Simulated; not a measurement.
Program: an electronic-structure code. Geometries: PBE0-D4/def2-TZVP. ΔE: electronic, gas phase. CCSD(T)/CBS is the MP2 limit (def2-TZVPP, def2-QZVPP) plus CCSD(T) − MP2 in def2-TZVPP, frozen cores. This one scheme is used for every species. Functionals use def2-TZVPP. def2 core potentials past Kr. For Se, Sn outer-core shells are correlated without core-valence functions, which leaves a few kJ/mol of doubt a bond. Scalar relativity is left out up to krypton. One conformer a species, not always the lowest.

Reaction (formal exchange of groups at the Se–Sn bond): `C[Se][SnH2][Cl]` + `F[SiH2]Cl` → `C[Se][SiH](F)Cl` + `[Cl][SnH3]`

`C[Se][SnH2][Cl]`:

Z-matrix (Å, degrees):
```
C
Se 1 1.960
H 1 1.089 2 105.9
H 1 1.088 2 110.0 3 -118.4
H 1 1.088 2 110.7 3 118.6
Sn 2 2.501 1 96.2 3 177.0
Cl 6 2.342 2 107.3 1 -58.5
H 6 1.704 2 112.1 1 54.7
H 6 1.700 2 110.5 1 -175.5
```

`F[SiH2]Cl`:

Cartesian coordinates in Å:
```
F -0.487 -1.457 0.419
Si -0.037 0.035 0.109
Cl 0.750 0.109 -1.766
H 1.007 0.415 1.080
H -1.233 0.898 0.158
```

`C[Se][SiH](F)Cl`:

Cartesian coordinates in Å:
```
C -1.539 0.172 -0.397
Se -0.663 -0.221 1.313
Si 1.424 -0.083 0.504
F 2.409 -0.440 1.697
Cl 1.746 -1.403 -1.023
H -2.605 0.206 -0.183
H -1.215 1.137 -0.781
H -1.329 -0.621 -1.112
H 1.773 1.253 -0.018
```

`[Cl][SnH3]`:

Z-matrix (Å, degrees):
```
Sn
Cl 1 2.334
H 1 1.700 2 106.1
H 1 1.700 2 106.1 3 -120.0
H 1 1.700 2 106.1 3 120.0
```

```
             level  ΔE (kcal/mol)
RPA@PBE/def2-TZVPP            4.0
     MP2/CBS(def2)            6.1
```

Question: What does CCSD(T)/CBS give? (Estimate.)

Answer: The calculation gave: +5.4 kcal/mol. The listed levels differ from it by -1.4, 0.7 kcal/mol.

Question: What do rigid-rotor, harmonic-oscillator terms from PBE0-D4/def2-TZVP frequencies (298.15 K, 1 bar) make of the CCSD(T)/CBS value? (Best estimate.)

Answer: the program gave: ΔZPE = -0.8 kcal/mol, ΔH = +4.6 kcal/mol, ΔS = -12 J/(mol·K), ΔG = +5.5 kcal/mol. Modes under 50 cm⁻¹ make the entropy rough.

Largest T1 diagnostic among the species: 0.012.

Leaving LDA and LC-ωPBE aside and taking each functional with its dispersion term where it has one, the values, not all of them listed here, spread over 3.6 kcal/mol, from B97M-V to BHLYP-D4. LDA lies −1.9 kcal/mol from PBE without D4. In def2-TZVPP, CCSD(T) changes the Hartree–Fock value by −2.0 kcal/mol (the triples alone add −0.1 kcal/mol) and MP2 changes it by −1.3 kcal/mol.

CCSD(T)/CBS has its own doubt, a few kJ/mol and more with outer-core shells, so smaller differences from it don't rank the levels.

Wall times of runs on species here (5 to 9 atoms): LC-wPBE/def2-TZVPP single point, 1.5 s on 2 threads; PBE0-D4/def2-TZVPP single point (4 runs), 1.1 to 7 s each on 2 to 4 threads; B97M-V/def2-TZVPP single point (4 runs), 2.7 to 19 s each on 2 to 4 threads; PBE0-D4/def2-TZVP relaxation (4 runs), 5.5 to 99 s each on 2 to 4 threads; MP2/def2-QZVPP single point (3 runs), 4.4 to 44 s each on 2 to 4 threads; CCSD(T)/def2-TZVPP single point (4 runs), 5.5 s to 7.1 min each on 2 to 4 threads. They ran on AMD EPYC 7R13 or Arm Neoverse V2 (where recorded). Some hosts were shared, and the program was a development build.
